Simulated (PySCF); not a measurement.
The same groups moved round the core (azulene boryl). All species are isolated molecules in the gas phase. One relaxed conformer stands for each flexible species; it need not be the lowest. Strings in code marks are SMILES.

The S1–T1 gap (TDA) from two functionals at the same geometries (PBE0-D3(BJ)/def2-SVP), both in PySCF: PBE-D3(BJ)/def2-TZVP and PBE0-D3(BJ)/def2-TZVP. Excitations are Tamm–Dancoff values on a coarser integration grid. The basis has no diffuse functions, so Rydberg states are missing or too high.

| species | PBE-D3(BJ)/def2-TZVP (eV) | PBE0-D3(BJ)/def2-TZVP (eV) |
|---|---|---|
| `Bc1ccc2cccc-2cc1` | 0.51 | 0.58 |
| `Bc1ccc2cccccc1-2` | 0.38 | 0.44 |
| `c1(B)cccc2-c(c1)ccc2` | 0.58 | 0.63 |
| `c1ccc2c(B)ccccc1-2` | 0.46 | 0.52 |

Over these rows, drawn at random from the members with no instability flagged (it was tested for open shells, ions and some series alone), PBE minus PBE0-D3(BJ): mean -0.06 eV, from -0.07 eV to -0.05 eV.
